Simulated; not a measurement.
Frontier orbitals of `Fc1cccnc1`.

Total charge 0; spin multiplicity 1. The geometry is a stationary point of PBE0-D4/def2-TZVP. Basis def2-TZVPP.

```tsv
functional	HOMO (eV)	LUMO (eV)
HF	-9.63	2.51
```

Give HOMO and LUMO (eV) with LDA (SPW92), PBE, revPBE, BLYP, r2SCAN, B97M-V, PBE0, B3LYP, r2SCANh, r2SCAN0, HSE06 (plane-wave form), BHLYP, CAM-B3LYP, LC-ωPBE, ωB97X-V, ωB97M-V. (An estimate is asked.)

The program gave:
```json
{"functional": "LDA (SPW92)", "HOMO": "-6.22", "LUMO": "-2.28"}
{"functional": "PBE", "HOMO": "-6.10", "LUMO": "-2.02"}
{"functional": "revPBE", "HOMO": "-6.05", "LUMO": "-1.92"}
{"functional": "BLYP", "HOMO": "-6.01", "LUMO": "-1.87"}
{"functional": "r2SCAN", "HOMO": "-6.45", "LUMO": "-1.88"}
{"functional": "B97M-V", "HOMO": "-6.65", "LUMO": "-1.79"}
{"functional": "PBE0", "HOMO": "-7.62", "LUMO": "-1.11"}
{"functional": "B3LYP", "HOMO": "-7.42", "LUMO": "-1.31"}
{"functional": "r2SCANh", "HOMO": "-7.04", "LUMO": "-1.54"}
{"functional": "r2SCAN0", "HOMO": "-7.75", "LUMO": "-1.03"}
{"functional": "HSE06 (plane-wave form)", "HOMO": "-7.23", "LUMO": "-1.48"}
{"functional": "BHLYP", "HOMO": "-8.48", "LUMO": "-0.07"}
{"functional": "CAM-B3LYP", "HOMO": "-8.86", "LUMO": "-0.01"}
{"functional": "LC-ωPBE", "HOMO": "-10.13", "LUMO": "1.03"}
{"functional": "ωB97X-V", "HOMO": "-9.78", "LUMO": "1.04"}
{"functional": "ωB97M-V", "HOMO": "-9.71", "LUMO": "0.98"}
```

B3LYP here is the variant with VWN-RPA as its local correlation; programs differ in this. LC-ωPBE has ω = 0.4 bohr⁻¹. Positive LUMOs are unbound and depend on the basis.

Wall-clock times of runs on this molecule (11 atoms): LC-wPBE/def2-TZVPP single point, 2.7 s; PBE0-D4/def2-TZVPP single point, 2.8 s; wB97X-V/def2-TZVPP single point, 7 s; wB97M-V/def2-TZVPP single point, 11 s; PBE0-D4/def2-TZVP relaxation, 22 s; PBE0-D4/def2-TZVP vibrational analysis, 2.9 min. They ran on 4 threads of AMD EPYC 7B13. The hosts were shared, and the program was a development build.
